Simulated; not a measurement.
Cost and result for the atomization energy of CH4ClOSbSi, SMILES `O[Si@H]1[SbH][C@@H]1Cl` (9 atoms, 9 bonds).

```csv
atom,x (Å),y (Å),z (Å)
O1,0.463,1.105,-1.821
Si2,-0.316,0.437,-0.540
Sb3,-0.454,-2.051,-0.297
C4,0.680,-0.396,0.771
Cl5,0.437,-0.127,2.487
H6,0.734,2.023,-1.752
H7,-1.426,1.268,-0.023
H8,-1.853,-1.697,0.622
H9,1.733,-0.563,0.553
```

The species carries charge 0 and has multiplicity 1. Correlated methods include outer-core shells of Sb, which these sets cover unevenly. Sb: def2 effective core potential. The structure was optimised at the PBE0-D4/def2-TZVP level. It is one conformer, not always the lowest. Program: an electronic-structure code. All runs use 4 threads of a server CPU on a shared host. Times are those of one run each, without the atoms' runs, and a repeat can differ threefold. Electronic energies, without spin–orbit coupling; frozen cores. CCSD(T)/CBS adds CCSD(T) − MP2 in def2-TZVPP to the MP2 limit, and its time is that of the two runs behind it. T1 = 0.013. With those shells the extrapolation isn't a true limit.

CCSD(T)/CBS is a level of theory with its own doubt, some kJ/mol a heavy atom from the limit and from the frozen cores, so smaller differences don't rank the functionals.

```csv
level,functions,wall time
revPBE-D4/def2-TZVPP,252,2.2 s
PBE-D4/def2-TZVPP (with forces),252,2.8 s
PBE0-D4/def2-TZVPP,252,3.6 s
BHLYP-D4/def2-TZVPP,252,3.7 s
r2SCAN-D4/def2-TZVPP (with forces),252,5.5 s
B2PLYP/def2-TZVPP,252,6.5 s
PBE-QIDH/def2-TZVPP,252,7 s
CCSD(T)/def2-SVP,110,8.5 s
B97M-V/def2-TZVPP,252,9.5 s
ωB97M-V/def2-TZVPP (with forces),252,13 s
MP2/def2-QZVPP,456,20 s
CCSD(T)/def2-TZVPP,252,3.8 min
CCSD(T)/CBS(def2),–,4.1 min
```

(1) What atomization energy does each give, and how far from CCSD(T)/CBS? (An estimate is asked.)

## Answers

(1) The calculation gave: 
| level | atomization (kcal/mol) | difference from CCSD(T)/CBS | per bond |
| --- | --- | --- | --- |
| revPBE-D4/def2-TZVPP | 683.9 | -6.6 | -0.7 |
| PBE-D4/def2-TZVPP (with forces) | 704.4 | 13.9 | 1.5 |
| PBE0-D4/def2-TZVPP | 685.7 | -4.8 | -0.5 |
| BHLYP-D4/def2-TZVPP | 657.5 | -33.0 | -3.7 |
| r2SCAN-D4/def2-TZVPP (with forces) | 688.8 | -1.7 | -0.2 |
| B2PLYP/def2-TZVPP | 674.1 | -16.4 | -1.8 |
| PBE-QIDH/def2-TZVPP | 677.8 | -12.7 | -1.4 |
| CCSD(T)/def2-SVP | 617.7 | -72.8 | -8.1 |
| B97M-V/def2-TZVPP | 692.7 | 2.2 | 0.3 |
| ωB97M-V/def2-TZVPP (with forces) | 686.5 | -4.0 | -0.4 |
| MP2/def2-QZVPP | 694.1 | 3.6 | 0.4 |
| CCSD(T)/def2-TZVPP | 663.1 | -27.4 | -3.0 |
| CCSD(T)/CBS(def2) | 690.5 | 0.0 | 0.0 |

From r2SCAN to r2SCAN0 (25 % exact exchange), in def2-TZVPP and without D4, the atomization energy moves by −16.6 kcal/mol: exact exchange takes away binding that semilocal exchange gives to molecules. The D4 term adds +11.3 kcal/mol with B3LYP and +5.9 kcal/mol with PBE0; it sums over pairs of atoms, weighted by their polarisabilities, and B3LYP, whose exchange is more repulsive, gets the larger term. In def2-TZVPP, CCSD(T) changes the Hartree–Fock value by +212.8 kcal/mol (the triples alone add +16.4 kcal/mol) and MP2 by +227.5 kcal/mol; breaking electron pairs costs correlation energy, which Hartree–Fock lacks.

B3LYP here is the variant with VWN-RPA as its local correlation; programs differ in this.
